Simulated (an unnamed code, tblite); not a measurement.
Forces on closo-2,3-C2B3 (C2H5B3) at its PBE0-D4/def2-SVP geometry. Charge 0, multiplicity 1.

The xTB rows come from tblite.

GFN1-xTB (tblite), largest force 2.14 eV/Å:

```xyz
10
positions Å, forces eV/Å
C    -0.422   -0.675    0.408   -1.224   -1.349    1.109
C    -0.021    0.853    0.266   -0.360    1.945    0.806
B    -1.019    0.202   -0.710   -0.635    0.096   -0.765
B     1.058   -0.214    0.692    1.036   -0.289   -0.178
B     0.608   -0.240   -0.868    1.309   -0.455   -1.203
H    -0.966   -1.349    1.070    0.188    0.375   -0.222
H    -0.136    1.809    0.777   -0.030   -0.450   -0.144
H    -2.043    0.419   -1.275    0.558   -0.111    0.381
H     1.849   -0.340    1.574   -0.511    0.094   -0.423
H     1.092   -0.465   -1.935   -0.332    0.145    0.639
```

GFN2-xTB (tblite), largest force 0.93 eV/Å:

```
C -0.560 -0.525 0.526
C -0.209 0.816 0.403
B -0.332 0.031 -0.601
B 0.637 -0.191 -0.258
B 0.557 -0.184 -0.402
H 0.235 0.436 -0.229
H -0.019 -0.527 -0.139
H 0.634 -0.128 0.412
H -0.554 0.101 -0.471
H -0.389 0.171 0.759
```

PBE-D4/def2-TZVP (unnamed code), largest force 0.38 eV/Å:

```
C -0.122 -0.308 0.109
C 0.049 0.344 0.050
B -0.282 0.052 -0.247
B 0.291 -0.062 0.151
B 0.049 -0.022 -0.093
H 0.033 0.054 -0.033
H 0.000 -0.068 -0.020
H 0.148 -0.032 0.079
H -0.115 0.018 -0.131
H -0.051 0.025 0.136
```

Wall time with 10 atoms in the input: PBE-D4/def2-TZVP single point in the unnamed code, 0.75 s on 4 threads, on AMD EPYC 9R45. The hosts were shared with other jobs. The unnamed code was a development build.
